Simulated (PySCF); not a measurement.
## Computed structure and properties of La(OH)3(H2O)

System: La(OH)3(H2O) (singlet); start: template (C1). Method: PySCF 2.14.0, RKS PBE0, La lcecp-1-SVP with ECP46, O def2-SVP, H def2-SVP; non-relativistic Hamiltonian with scalar-relativistic core potentials where named; density fitting; no spin-orbit coupling.

Input of the relaxation:

```python
mol = gto.M(atom='''
La     0.02365    -0.02125     0.02245
O      1.32435     1.27945     1.32315
H      2.09145     1.55155     1.84275
O     -1.27705    -1.32195     1.32315
H     -2.04415    -1.59405     1.84275
O      1.32435    -1.32195    -1.27825
H      1.59645    -2.08905    -1.79785
O     -1.45435     1.45675    -1.45555
H     -1.48065     2.42615    -1.48185
H     -2.10935     1.16875    -2.11055''',
    basis={'La': 'lcecp-1-SVP', 'O': 'def2-SVP', 'H': 'def2-SVP'},
    ecp={'La': 'lcecp-1-SVP'},
    charge=0, spin=0)
mf = dft.RKS(mol, xc='PBE0')
mf.grids.atom_grid = (50, 194)  # f atoms: unpruned, at least (60, 302)
mf = mf.density_fit()  # fitting sets: La AutoAux, O def2-universal-JKFIT, H def2-universal-JKFIT
mf.conv_tol = 1e-08; mf.max_cycle = 55
mf.kernel(dm0)  # dm0: converged density of the start geometry
# quasi-Newton relaxation in Cartesian coordinates to a largest gradient under 0.00045 Eh/bohr, steps kept in the point group
```

Run from Python with OMP_NUM_THREADS=2; the lines above give its settings. Where DIIS fails, smearing, a level shift and second-order steps follow.
It took 2.8 min on 2 threads of Arm Neoverse V1 (shared host), from the converged density of the start.

Course of the relaxation:

| step | energy above end (eV) | largest force component within the symmetry (eV/Å) |
| --- | --- | --- |
| 0 | 0.3519 | 1.430 |
| 1 | 0.1690 | 0.824 |
| 2 | 0.1055 | 0.957 |
| 3 | 0.0737 | 0.419 |
| 4 | 0.0562 | 0.362 |
| 5 | 0.0498 | 0.688 |
| 6 | 0.0263 | 0.213 |
| 7 | 0.0193 | 0.149 |
| 20 | 0.0006 | 0.034 |
| 21 | 0.0004 | 0.034 |
| 22 | 0.0003 | 0.031 |
| 23 | 0.0002 | 0.018 |
| 24 | 0.0001 | 0.019 |
| 25 | 0.0000 | 0.019 |
(The steps between are left out.)

Relaxed geometry (C1):

```xyz
10

La    0.1720   -0.2309    0.1323
O     1.3151    1.3159    1.1731
H     1.8740    1.8904    1.6971
O    -1.4752   -1.1504    1.2321
H    -2.1277   -1.6047    1.7657
O     1.1746   -1.4725   -1.3571
H     1.6759   -2.0407   -1.9423
O    -1.2532    1.3830   -1.3613
H    -1.3819    2.3193   -1.1683
H    -1.9788    1.1249   -1.9411
```

```
     contact      Å
 La1–O2 (OH)  2.187
 La1–O4 (OH)  2.184
 La1–O6 (OH)  2.183
La1–O8 (H2O)  2.620
```

On the finer grid (75, 302):

| Quantity | Value |
| --- | --- |
| HOMO | -6.92 eV |
| LUMO | -0.58 eV |
| Dipole about the centre of mass | 4.54 D |
| Set of Mulliken populations of La1 outside the core potential | s 2.11, p 6.32, d 1.38, f 0.11 |
| D3(BJ) dispersion energy (not in the energies) | -0.138 eV |

```
atom  Mulliken (e)  Löwdin (e)  spin (e)
 La1          1.08        0.71      0.00
  O2         -0.58       -0.38      0.00
  H3          0.17        0.07      0.00
  O4         -0.58       -0.38      0.00
  H5          0.17        0.07      0.00
  O6         -0.58       -0.38      0.00
  H7          0.17        0.07      0.00
  O8         -0.29       -0.02      0.00
  H9          0.22        0.12      0.00
 H10          0.22        0.12      0.00
```

The large-core potential holds the 4f shell empty.

No frequency check is given for this geometry.

Taking off one OH (charge -1, singlet; the rest: singlet) in vacuum, both parts rigid, costs 10.03 eV; the small basis without counterpoise inflates it. Most of it is the attraction of opposite charges; other ways to part are cheaper, and one spin state was tried for the rest.

Rigid scan of OH along the line from its metal:

```json
{"distance to O2 (Å)": "1.89", "energy (eV)": "1.139"}
{"distance to O2 (Å)": "1.99", "energy (eV)": "0.438"}
{"distance to O2 (Å)": "2.09", "energy (eV)": "0.095"}
{"distance to O2 (Å)": "2.19", "energy (eV)": "0.000"}
{"distance to O2 (Å)": "2.29", "energy (eV)": "0.073"}
{"distance to O2 (Å)": "2.39", "energy (eV)": "0.258"}
{"distance to O2 (Å)": "2.59", "energy (eV)": "0.808"}
{"distance to O2 (Å)": "2.89", "energy (eV)": "1.771"}
{"distance to O2 (Å)": "3.29", "energy (eV)": "2.956"}
{"distance to O2 (Å)": "3.79", "energy (eV)": "4.109"}
```

Taking off one H2O (charge 0, singlet; the rest: singlet) in vacuum, both parts rigid, costs 1.00 eV; the small basis without counterpoise inflates it.

Rigid scan of H2O along the line from its metal:

| distance to O8 (Å) | energy (eV) |
| --- | --- |
| 2.32 | 0.276 |
| 2.42 | 0.104 |
| 2.52 | 0.022 |
| 2.62 | 0.000 |
| 2.72 | 0.016 |
| 2.82 | 0.056 |
| 3.02 | 0.169 |
| 3.32 | 0.349 |
| 3.72 | 0.543 |
| 4.22 | 0.705 |

One start shape was tried, so this needn't be the lowest isomer.
